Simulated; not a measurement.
Question: The mean radii <r> (bohr) of the occupied orbitals of an atom or ion are listed with their occupations. Calculated with a radial shooting solver on a logarithmic mesh with Libxc functionals: Dirac Kohn-Sham, PBE, spin-unpolarised, spherical densities, finite nucleus; Fermi nuclear charge, rms radius of each element as measured or else 0.836 A^(1/3) + 0.57 fm.

| orbital | occ. | <r> |
|---|---|---|
| 1s1/2 | 2 | 0.01411 |
| 2s1/2 | 2 | 0.05847 |
| 2p1/2 | 2 | 0.04746 |
| 2p3/2 | 4 | 0.05741 |
| 3s1/2 | 2 | 0.1521 |
| 3p1/2 | 2 | 0.1430 |
| 3p3/2 | 4 | 0.1610 |
| 3d3/2 | 4 | 0.1390 |
| 3d5/2 | 6 | 0.1443 |
| 4s1/2 | 2 | 0.3316 |
| 4p1/2 | 2 | 0.3303 |
| 4p3/2 | 4 | 0.3663 |
| 4d3/2 | 4 | 0.3643 |
| 4d5/2 | 6 | 0.3752 |
| 4f5/2 | 6 | 0.3676 |
| 4f7/2 | 8 | 0.3732 |
| 5s1/2 | 2 | 0.6987 |
| 5p1/2 | 2 | 0.7294 |
| 5p3/2 | 4 | 0.8088 |
| 5d3/2 | 4 | 0.9168 |
| 5d5/2 | 6 | 0.9456 |
| 6s1/2 | 2 | 1.548 |
| 6p1/2 | 2 | 1.724 |
| 6p3/2 | 4 | 1.932 |
| 5f5/2 | 1 | 1.569 |

Name the element and its charge. Open shells, if any, fill j = l - 1/2 first.

Answer: Z = 90, thorium, charge +3: Th3+ in [Rn] 5f1. The 1s radius gives Z: for a bare nucleus <r> = (2 gamma + 1)/(2Z) with gamma = sqrt(1 - (Z/c)^2), 0.01393 bohr for Z = 90, and screening makes it slightly larger (0.01411 here). The occupations add up to 87, and the charge is Z minus that.

The run behind this took 0.25 s on one thread (processor not recorded).
